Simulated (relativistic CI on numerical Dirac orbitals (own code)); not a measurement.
**Electric-dipole transitions in Db LXXXII**

Computed by Dirac-Coulomb-Breit CI, orbitals from a KLI potential per configuration, model QED (radiative potential, 1s self-energy scaled to tabulated hydrogen-like ionisation energies), unscaled Slater integrals (own radial code, finite nucleus).

CI space (outside the closed core [Ne]): 3s²3p⁶3d⁶, 3s²3p⁵3d⁷, 3s²3p⁴3d⁸, 3s3p⁶3d⁷, 3p⁶3d⁸, 3s3p⁵3d⁸, 3s²3p⁶3d⁵4s, 3s²3p⁶3d⁵4p, 3s²3p⁴3d⁷4s, 3s²3p⁶3d⁵4d, 3s²3p⁵3d⁶4s, 3s²3p⁶3d⁵4f, 3s²3p⁶3d⁴4s², 3s²3p⁶3d⁵5s, 3s²3p⁵3d⁵4s², 3s3p⁶3d⁶4s. Levels of other configurations are missing.

| λ vac (Å) | Lower | Upper | A (s⁻¹) | E lower (eV) | E upper (eV) |
| --- | --- | --- | --- | --- | --- |
| 4.8870 | 3s²3p⁶3d⁶ ³H5 [20] | 3s²3p⁵3d⁷ ³F°4 [168] | 5.44e+13 | 729.78 | 3266.82 |
| 4.8871 | 3s²3p⁶3d⁶ ¹I6 [21] | 3s²3p⁵3d⁷ ³G°5 [170] | 7.98e+13 | 732.52 | 3269.50 |
| 4.9273 | 3s²3p⁶3d⁶ ³H6 [6] | 3s²3p⁵3d⁷ ³G°5 [152] | 7.75e+13 | 363.67 | 2879.94 |
| 4.9303 | 3s²3p⁶3d⁶ ³G5 [8] | 3s²3p⁵3d⁷ ³G°5 [152] | 3.49e+13 | 365.22 | 2879.94 |
| 4.9382 | 3s²3p⁶3d⁶ ⁵D4 [4] | 3s²3p⁵3d⁷ ³F°4 [151] | 3.83e+13 | 354.57 | 2865.30 |
| 4.9395 | 3s²3p⁶3d⁶ ¹G4 [12] | 3s²3p⁵3d⁷ ³F°3 [156] | 7.39e+13 | 403.98 | 2914.05 |
| 4.9401 | 3s²3p⁶3d⁶ ⁵D3 [5] | 3s²3p⁵3d⁷ ³F°4 [151] | 3.19e+13 | 355.54 | 2865.30 |
| 4.9592 | 3s²3p⁶3d⁶ ³G5 [8] | 3s²3p⁵3d⁷ ³F°4 [151] | 3.10e+13 | 365.22 | 2865.30 |
| 4.9801 | 3s²3p⁶3d⁶ ¹I6 [21] | 3s²3p⁵3d⁷ ³I°6 [164] | 4.40e+13 | 732.52 | 3222.13 |
| 5.2084 | 3s²3p⁵3d⁷ ⁵G°6 [30] | 3s3p⁶3d⁷ ⁵F5 [167] | 8.18e+13 | 874.68 | 3255.16 |
| 12.818 | 3s²3p⁶3d⁶ ³F4 [1] | 3s²3p⁵3d⁷ ³D°3 [39] | 9.21e+12 | 0.00 | 967.30 |
| 12.830 | 3s²3p⁶3d⁶ ⁵D4 [4] | 3s²3p⁵3d⁷ ³G°3 [66] | 5.02e+12 | 354.57 | 1320.93 |
| 12.850 | 3s²3p⁶3d⁶ ³H6 [6] | 3s²3p⁵3d⁷ ³G°5 [69] | 8.20e+12 | 363.67 | 1328.51 |
| 12.853 | 3s²3p⁶3d⁶ ³G5 [8] | 3s²3p⁵3d⁷ ³F°4 [70] | 8.07e+12 | 365.22 | 1329.88 |
| 13.061 | 3s²3p⁶3d⁶ ¹I6 [21] | 3s²3p⁵3d⁷ ¹H°5 [95] | 7.61e+12 | 732.52 | 1681.81 |
| 13.100 | 3s²3p⁶3d⁶ ³F4 [1] | 3s²3p⁵3d⁷ ³F°4 [37] | 7.49e+12 | 0.00 | 946.47 |
| 13.337 | 3s²3p⁶3d⁶ ⁵D3 [5] | 3s²3p⁵3d⁷ ³D°3 [57] | 4.59e+12 | 355.54 | 1285.17 |
| 13.391 | 3s²3p⁶3d⁶ ³H6 [6] | 3s²3p⁵3d⁷ ³H°6 [61] | 4.58e+12 | 363.67 | 1289.57 |
| 13.411 | 3s²3p⁶3d⁶ ⁵D4 [4] | 3s²3p⁵3d⁷ ³F°4 [55] | 2.99e+12 | 354.57 | 1279.09 |
| 13.421 | 3s²3p⁶3d⁶ ³P2 [2] | 3s²3p⁵3d⁷ ³P°2 [36] | 4.05e+12 | 14.35 | 938.19 |

Terms are leading LS components. Brackets give the number of a level in order of energy, since labels repeat. The list gives strong lines, with weight on those to low levels, without lines whose two gauges differ by over a factor of 2.5, among the lowest 200 of 2758 levels, so that lines to higher ones, which can be the strongest, are missing. Levels whose partners in the same complex of configurations lie outside the list can be far off, and so can their lines. Rates are taken at the computed energies, electric ones in the length gauge.

At this charge energies of transitions that change n are usually good to better than 1 %, and those within a shell (Δn = 0) to a few per cent.

LS names give the leading component of a level, which can be under half, so a name can repeat, a term be missing and a line seem to break the LS rules.

The calculation behind this took 1.5 s (wall time) on one thread (processor not recorded).
